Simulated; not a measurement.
Values are calculated unless marked as measured or tabulated.
Species: Hs94+. Configuration: [Ne] 3s2 3p2.

Level of theory: non-relativistic Kohn-Sham, PBE, spin-polarised, spherical densities, point nucleus; open shells are filled with parallel spins first (spin-orbit coupling, left out, can overturn this in heavy ions); relativity is left out, which matters for an element this heavy (a radial shooting solver on a logarithmic mesh with Libxc functionals).

Energy parts (eV):
total: -668643.01
kinetic: 668626.46
electron-nucleus: -1373115.76
Hartree: 41538.84
exchange-correlation: -5692.55

Orbitals (lengths in bohr, moments of r in powers of bohr; r(max) is where P^2 peaks; r(90%) holds 90 % of the orbital's charge):
orbital	occ.	eigenvalue (eV)	<r^2>	r(90%)	<r>	r(max)
1s up	1	-149843.1	0.0002610	0.0248	0.01398	0.009291
1s down	1	-149831.9	0.0002610	0.0248	0.01398	0.009290
2s up	1	-34333.37	0.003864	0.0877	0.05751	0.04975
2s down	1	-34324.45	0.003861	0.0877	0.05749	0.04975
2p up	3	-33774.21	0.002818	0.0777	0.04837	0.03840
2p down	3	-33762.12	0.002817	0.0776	0.04836	0.03841
3s up	1	-14578.24	0.02010	0.192	0.1331	0.1278
3s down	1	-14539.41	0.02014	0.192	0.1332	0.1278
3p up	2	-14364.44	0.01791	0.184	0.1247	0.1187
3p down	0	-14324.81	0.01793	0.184	0.1248	0.1187
3d up	0	-14041.76	0.01295	0.161	0.1063	0.09075
3d down	0	-14010.53	0.01294	0.161	0.1062	0.09055
4s up	0	-8007.231	0.06514	0.337	0.2407	0.2454
4s down	0	-7993.296	0.06527	0.338	0.2409	0.2457

The highest occupied level is 3p up at -14364.4 eV. Summed over all electrons, <r^2> = 0.1012 bohr^2, which gives a Langevin (diamagnetic) susceptibility term of -0.0802 x 10^-6 cm^3/mol. The electron density at the nucleus is 9.126e+05 e/bohr^3. Virial ratio -V/T = 2.00002. Spin moment in Bohr magnetons: 2.

Time and hardware: the run behind this took 0.13 s of wall time on one thread (processor not recorded).
